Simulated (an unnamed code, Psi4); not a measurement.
The unnamed code was given this input:
Unnamed-code input:
```yaml
crystal:
  periodic: [false, false, false]
  atoms:
    - {symbol: C, position_ang: [-1.12756485, -0.86254640, -0.00779438]}
    - {symbol: C, position_ang: [-0.07437412, 0.29509857, -0.23654507]}
    - {symbol: C, position_ang: [1.33993498, -0.41286726, -0.22263065]}
    - {symbol: O, position_ang: [-0.18679928, 1.30115493, 0.57799842]}
    - {symbol: H, position_ang: [-0.98941245, -1.28728552, 0.98628130]}
    - {symbol: H, position_ang: [-1.02648925, -1.65506640, -0.75421189]}
    - {symbol: H, position_ang: [-2.13317199, -0.44792335, -0.06537123]}
    - {symbol: H, position_ang: [-0.22350034, 0.57876120, -1.35559147]}
    - {symbol: H, position_ang: [1.52767070, -0.82857028, 0.76712799]}
    - {symbol: H, position_ang: [1.39943842, -1.21296341, -0.96542862]}
    - {symbol: H, position_ang: [2.11188314, 0.32569888, -0.43497280]}
basis:
  gaussian:
    orbitals: STO-3G
total_charge: -1
magnetization: {spin_polarized: false}
correlation: {method: ccsd_t, electrons: outside_noble_gas}
accuracy: high
```

Task: Convert this to an input for Psi4.

Result: Several could match; the one computed here: 
```
memory 2 GB

molecule {
-1 1
  C    -1.12756485   -0.86254640   -0.00779438
  C    -0.07437412    0.29509857   -0.23654507
  C     1.33993498   -0.41286726   -0.22263065
  O    -0.18679928    1.30115493    0.57799842
  H    -0.98941245   -1.28728552    0.98628130
  H    -1.02648925   -1.65506640   -0.75421189
  H    -2.13317199   -0.44792335   -0.06537123
  H    -0.22350034    0.57876120   -1.35559147
  H     1.52767070   -0.82857028    0.76712799
  H     1.39943842   -1.21296341   -0.96542862
  H     2.11188314    0.32569888   -0.43497280
}

set basis sto-3g
set freeze_core true
set mp2_type conv
set scf_type pk
set puream true
set d_convergence 1e-8

energy('ccsd(t)')
print_variables()
```

Both were run: the unnamed code gave -190.126915 Eh and Psi4 -190.126915 Eh, 0.000 mEh apart.
